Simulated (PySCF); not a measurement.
Isomers of C4H5F3O2Si.

All values: PBE0/pcSseg-1 (PySCF) at GFN2-xTB geometries, gas phase, one conformer each.

(1) Rank by the highest Hirshfeld charge on any atom, highest value first.
A. `[O:1]=[CH:2][O:3]/[C:4]([SiH3:5])=[CH:6]\[C:7]([F:8])([F:9])[F:10]` with O1–C2–O3–C4 0°, C2–O3–C4–Si5 0°
B. `[O:1]=[CH:2]/[C:3](=[CH:4]/[C:5]([F:6])([F:7])[F:8])[O:9][SiH3:10]` with O1–C2–C3–C4 -1°, C2–C3–O9–Si10 -40°
C. `[O:1]=[CH:2][SiH2:3][CH2:4][C:5](=[O:6])[C:7]([F:8])([F:9])[F:10]` with O1–C2–Si3–C4 153°, C2–Si3–C4–C5 59°, Si3–C4–C5–O6 -80°

(2) Rank by HOMO energy, highest first.
A. `[O:1]=[CH:2][O:3]/[C:4]([SiH3:5])=[CH:6]\[C:7]([F:8])([F:9])[F:10]` with O1–C2–O3–C4 0°, C2–O3–C4–Si5 0°
B. `[O:1]=[CH:2]/[C:3](=[CH:4]/[C:5]([F:6])([F:7])[F:8])[O:9][SiH3:10]` with O1–C2–C3–C4 -1°, C2–C3–O9–Si10 -40°
C. `[O:1]=[CH:2][O:3][SiH2:4][CH2:5][C:6]([F:7])=[C:8]([F:9])[F:10]` with O1–C2–O3–Si4 0°, C2–O3–Si4–C5 179°, O3–Si4–C5–C6 -179°, Si4–C5–C6–F7 -63°

(3) Rank by the highest IAO charge on any atom, lowest value first.
A. `[O:1]=[CH:2]/[C:3](=[CH:4]/[C:5]([F:6])([F:7])[F:8])[O:9][SiH3:10]` with O1–C2–C3–C4 -1°, C2–C3–O9–Si10 -40°
B. `[O:1]=[CH:2][O:3]/[C:4]([SiH3:5])=[CH:6]\[C:7]([F:8])([F:9])[F:10]` with O1–C2–O3–C4 0°, C2–O3–C4–Si5 0°
C. `[O:1]=[CH:2][SiH2:3][CH2:4][C:5](=[O:6])[C:7]([F:8])([F:9])[F:10]` with O1–C2–Si3–C4 153°, C2–Si3–C4–C5 59°, Si3–C4–C5–O6 -80°
D. `[O:1]=[CH:2][O:3][SiH2:4][CH2:5][C:6]([F:7])=[C:8]([F:9])[F:10]` with O1–C2–O3–Si4 0°, C2–O3–Si4–C5 179°, O3–Si4–C5–C6 -179°, Si4–C5–C6–F7 -63°

## Answers

(1) B (+0.412 e), C (+0.358 e), A (+0.287 e).

(2) C (-7.29 eV), B (-8.00 eV), A (-8.32 eV).

(3) C (+0.760 e), B (+0.804 e), A (+0.874 e), D (+0.996 e).

All values together:

```csv
SMILES,μ (D),HOMO (eV),LUMO (eV),lowest IAO charge (e),highest IAO charge (e),lowest Hirshfeld charge (e),highest Hirshfeld charge (e)
O=C[SiH2]CC(=O)C(F)(F)F,2.87,-7.28,-2.10,-0.593 (C),+0.760 (C),-0.204 (O),+0.358 (Si)
O=CO[SiH2]CC(F)=C(F)F,2.31,-7.29,-0.31,-0.581 (O),+0.996 (Si),-0.243 (O),+0.410 (Si)
O=CO/C([SiH3])=C\C(F)(F)F,1.37,-8.32,-1.66,-0.416 (O),+0.804 (C),-0.183 (O),+0.287 (Si)
O=C/C(=C/C(F)(F)F)O[SiH3],3.49,-8.00,-2.65,-0.567 (O),+0.874 (Si),-0.196 (O),+0.412 (Si)
```

Conformers: `[O:1]=[CH:2][SiH2:3][CH2:4][C:5](=[O:6])[C:7]([F:8])([F:9])[F:10]` with O1–C2–Si3–C4 153°, C2–Si3–C4–C5 59°, Si3–C4–C5–O6 -80°; `[O:1]=[CH:2][O:3][SiH2:4][CH2:5][C:6]([F:7])=[C:8]([F:9])[F:10]` with O1–C2–O3–Si4 0°, C2–O3–Si4–C5 179°, O3–Si4–C5–C6 -179°, Si4–C5–C6–F7 -63°; `[O:1]=[CH:2][O:3]/[C:4]([SiH3:5])=[CH:6]\[C:7]([F:8])([F:9])[F:10]` with O1–C2–O3–C4 0°, C2–O3–C4–Si5 0°; `[O:1]=[CH:2]/[C:3](=[CH:4]/[C:5]([F:6])([F:7])[F:8])[O:9][SiH3:10]` with O1–C2–C3–C4 -1°, C2–C3–O9–Si10 -40°.

Run times: 4 timed runs behind this (PBE0/pcSseg-1 NMR shielding; inputs of 15 atoms) took 63 s to 2.4 min of wall time each, on one thread of Arm Neoverse N1 or Intel Xeon at 2.5 GHz. The hosts were shared with other jobs, which can slow a run.
